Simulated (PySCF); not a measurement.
vinylidene fluoride (C2H2F2), singlet, at a GFN2-xTB geometry; DF-MP2/cc-pVDZ (PySCF).

A correct input:

The PySCF input:
```python
from pyscf import gto, scf, mp

mol = gto.M(
    atom='''
C     1.367249   -0.185851   -0.074264
C     0.069072   -0.009389   -0.003752
F    -0.835182   -0.977630    0.051719
F    -0.545439    1.165298    0.023271
H     2.027761    0.657804   -0.115577
H     1.779898   -1.175380   -0.091241
''',
    basis='cc-pvdz',
    charge=0,
    spin=0,
    verbose=4,
)

mf = scf.RHF(mol)
mf = mf.density_fit(auxbasis='def2-universal-jkfit')
mf.kernel()

pt = mp.MP2(mf, frozen=4)
pt.kernel()
print('E(MP2) = %.10f' % pt.e_tot)
```

It converges to -276.38888 Eh.

Edit:
```diff
-pt = mp.MP2(mf, frozen=4)
+pt = mp.MP2(mf, frozen=[1, 2, 3, 4])
 pt.kernel()
```

Predict the outcome of the edited job.

The frozen orbitals were listed from 1, but PySCF counts from 0. The run ends without an error, but with the wrong result: -276.33363 Eh against -276.38888 Eh for the correct input (34.67 kcal/mol). Signs: MP2 correlation energy -0.5765 Eh in place of -0.6317 Eh.

Edit:
```diff
-pt = mp.MP2(mf, frozen=4)
+pt = mf.MP2(frozen=4)
 pt.kernel()
```

Predict the outcome of the edited job.

frozen was passed through mf.MP2(...) on a density-fitted mean field. The run ends without an error, but with the wrong result: -276.39809 Eh against -276.38888 Eh for the correct input (-5.78 kcal/mol). Signs: MP2 correlation energy -0.6409 Eh in place of -0.6317 Eh.

Edit:
```diff
 pt.kernel()
-print('E(MP2) = %.10f' % pt.e_tot)
+print('E(MP2) = %.10f' % pt.e_corr)
```

Predict the outcome of the edited job.

pt.e_corr was printed as the total energy. The run ends without an error and prints the correlation energy, -0.63173 Eh, under the name of the total, which is -276.38888 Eh.

Edit:
```diff
-pt = mp.MP2(mf, frozen=4)
-pt.kernel()
+pt = mp.MP2(mf)
+pt.kernel(4)
 print('E(MP2) = %.10f' % pt.e_tot)
```

Predict the outcome of the edited job.

The core count was passed to kernel() in place of the constructor. The run ends without an error, but with the wrong result: -276.39809 Eh against -276.38888 Eh for the correct input (-5.78 kcal/mol). Signs: MP2 correlation energy -0.6409 Eh in place of -0.6317 Eh.
